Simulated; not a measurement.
Results of a calculation; reference values are marked as such.
All-electron atom: Cd III in [Ar] 3d10 4s2 4p5 4d10 5s1 (not the ground configuration). Level of theory: Dirac Kohn-Sham, PBE, spin-unpolarised, spherical densities, finite nucleus; open shells are shared between the two j in proportion to 2j + 1; Fermi nuclear charge, rms radius 4.6087 fm (a radial shooting solver on a logarithmic mesh with Libxc functionals).

Spin-orbit splittings of the eigenvalues, e(l+1/2) - e(l-1/2), with zeta = 2 splitting/(2l+1) and mean radii in bohr:

shell  occ.  splitting (eV)  zeta (eV)  <r> j=l-1/2  <r> j=l+1/2
2p        6           192.5      128.3       0.1112       0.1164
3p        6           34.39      22.92       0.3493       0.3603
3d       10           6.988      2.795       0.3325       0.3361
4p        5           5.953      3.968       0.9299       0.9594
4d       10          0.7773     0.3109        1.193        1.207
5p        0          0.5476     0.3651        2.830        2.912

Time and hardware: the run behind this took 0.15 s (wall time) on one thread (processor not recorded).
